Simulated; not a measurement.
Mulliken charges of `F/[C]=C(\F)C(F)F` radical from PBE/def2-TZVPP (PBE0-D4/def2-TZVP geometry).

```
atom   x (Å)   y (Å)   z (Å)  charge (e)
  F1   2.202  -1.378   0.916      -0.065
  C2   1.400  -0.445   0.529       0.073
  C3   0.167  -0.502   0.077       0.124
  F4  -0.496  -1.659  -0.054      -0.144
  C5  -0.623   0.690  -0.349       0.233
  F6  -1.689   0.856   0.473      -0.148
  F7   0.139   1.798  -0.278      -0.144
  H8  -1.008   0.582  -1.369       0.070
```

**Question.** By hand: the dipole of these point charges (1 e Å = 4.8032 D).

**Answer.** Σ q r = (0.065, 0.050, -0.211) e Å, of length 0.226 e Å = 1.09 D.

**Question.** How does the dipole of the full density compare? (An estimate is asked.)

**Answer.** The program gave: (0.103, -0.098, -0.203) e Å, 1.19 D; the point charges give 0.92 times that, at 37° from its direction.

Point charges leave out the atoms' own dipoles, such as those of lone pairs, and Mulliken's split depends on the basis, so the two needn't agree.

Wall times of runs on this molecule (8 atoms): PBE0-D4/def2-TZVPP single point, 12 s; PBE0-D4/def2-TZVP relaxation, 27 s; PBE0-D4/def2-TZVP vibrational analysis, 4.9 min. They ran on one NVIDIA H100 GPU, with 3 threads (processor not recorded). Some GPUs were shared, so the times are rough. The program was a development build.
